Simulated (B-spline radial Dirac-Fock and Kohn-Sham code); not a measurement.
Internal conversion coefficients of U at 11.8 keV

Z = 92 (uranium), transition energy 11.8 keV. The computed values come from a radial atomic solver: a Dirac-Hartree-Slater potential of the neutral atom with a Latter tail (no hole, which puts coefficients of high multipoles low close above an edge), finite nucleus with surface currents. The K shell is not open to conversion at this energy. Subshells that would emit electrons below 1 keV are left out.

```csv
subshell,electron energy (keV),E1,E2,E4,E5,M2
M1,6.25,0.620,837,1.37e+06,3.48e+07,183000
M2,6.62,1.08,41800,1.06e+09,4.35e+10,7110
M3,7.50,2.03,47500,1.00e+09,3.88e+10,127000
M4,8.07,1.43,764,5.76e+09,1.46e+12,2440
M5,8.25,1.85,533,7.19e+09,1.63e+12,108
total,,9.28,123000,2.14e+10,4.91e+12,439000
```

Q: For a pure E4 transition, what fraction of decays emits a photon?

A: 1/(1 + α) = 4.68e-11 with the total α = 2.14e+10; the total includes the outer subshells that are not listed.
